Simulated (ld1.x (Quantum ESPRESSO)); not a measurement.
## Cutoff test, Pa (Z = 91), TM

* Element: Pa (Z = 91)
* Generator: ld1.x (Quantum ESPRESSO) 7.5
* Type: norm-conserving Troullier–Martins (Kleinman–Bylander form)
* Functional: PBEsol
* Relativity: scalar-relativistic
* Frozen core: [Xe] 4f14 5d10
* Valence charge: 13
* Reference configuration: 5f2 6s2 6p6 6d1 7s0 7p0 (charge +2)
* Partial waves: 6p (bound): rc 2.30 bohr; 6d (bound): rc 3.60 bohr; 5f (bound): rc 1.22 bohr; 6s (bound): rc 2.05 bohr
* Local potential: the s channel
* Core correction: Bessel-smoothed model core, default radius (core density twice the valence density)

The pseudo-atom Hamiltonian at the reference potential is diagonalised in spherical Bessel functions j_l(qr) that vanish at 20 bohr, with q² up to the cutoff. All-electron valence levels (Ry): 6p -2.5888, 7p -0.7229, 6d -1.0272, 5f -1.1099, 6s -4.3071, 7s -1.0686.

How do the lowest levels (Ry) of each channel move with the cutoff, and are there ghosts?

```tsv
cutoff (Ry)	p #1	p #2	d #1	d #2	f #1	s #1	s #2	s #3	Σ f·Δε (mRy)
8	-2.5553	-0.7247	-1.0236	-0.3957	-0.3810	-4.0993	-1.0773	-0.4591	2078.7
15	-2.5773	-0.7277	-1.0272	-0.3972	-0.4275	-4.2758	-1.1073	-0.4671	1496.9
25	-2.5877	-0.7303	-1.0272	-0.3972	-0.4771	-4.2921	-1.1176	-0.4710	1302.5
40	-2.5887	-0.7303	-1.0272	-0.3972	-0.5970	-4.3062	-1.1191	-0.4714	1028.4
60	-2.5889	-0.7304	-1.0272	-0.3972	-0.8923	-4.3068	-1.1195	-0.4716	435.8
90	-2.5889	-0.7304	-1.0272	-0.3972	-1.0800	-4.3071	-1.1196	-0.4716	59.7
120	-2.5889	-0.7304	-1.0272	-0.3972	-1.1079	-4.3072	-1.1196	-0.4716	3.8
180	-2.5889	-0.7304	-1.0272	-0.3972	-1.1098	-4.3072	-1.1196	-0.4716	0.1
400	-2.5889	-0.7304	-1.0272	-0.3972	-1.1098	-4.3072	-1.1196	-0.4716	0.0
```

Result: no extra level below or beside the all-electron valence levels (p, d, f, s tested); 10 mRy is reached at 110 Ry and 1 mRy at 140 Ry.

4 of 7 tests not solved or not reliable.

Time and hardware: the run behind this needed 6.1 s on one thread (processor not recorded).
